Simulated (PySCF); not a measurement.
C6H4F2: calculation against experiment

**The experiment to reproduce.**

From NIST CCCBDB Release 22 (SRD 101), experimental dipoles, for the gas: dipole moment (dielectric constant against temperature) 1.58 D.

The runs below try to reproduce these values; the comparison stands at the end.

Compound: C₆H₄F₂.
Atom-mapped SMILES: `[F:1][c:2]1[cH:3][cH:4][cH:5][c:6]([F:7])[cH:8]1` (hydrogens: H9 on C3; H10 on C4; H11 on C5; H12 on C8)

Cartesian coordinates in Å at the GFN2-xTB level; atoms count from 1:
```
atom  x, y, z in Å
F1    -1.6000   -2.1684   -0.1479
C2    -0.7942   -1.0934   -0.0743
C3     0.5717   -1.2812    0.0434
C4     1.3930   -0.1693    0.1183
C5     0.8590    1.1073    0.0751
C6    -0.5120    1.2520   -0.0431
F7    -1.0389    2.4892   -0.0858
C8    -1.3646    0.1658   -0.1195
H9     0.9722   -2.2815    0.0749
H10    2.4597   -0.2991    0.2112
H11    1.4856    1.9824    0.1317
H12   -2.4303    0.2955   -0.2101
```

The PySCF runs (gas phase, on this GFN2-xTB geometry; no spin–orbit coupling):

| level | job | basis functions | wall time |
| --- | --- | --- | --- |
| PBE0/def2-SVPD | 8 singlets by full TDDFT, 3 Tamm–Dancoff triplets, polarisability | 198 | 44 s |

Hardware: one thread, Arm Neoverse N1 (shared host).

## Comparison

**Dipole moment.** Measured: 1.58 D (NIST CCCBDB Release 22 (SRD 101), experimental dipoles).

```
         level  computed (D)  computed − measured (D)  % (from the printed values)
PBE0/def2-SVPD          1.57                    -0.01                           -1
```

The computed dipoles belong to one fixed geometry; measured ones are averaged over vibrations unless marked μe. Magnitudes are compared, not signs.

The geometry is computed, not the measured one. Where a level misses, the cause wasn't examined.
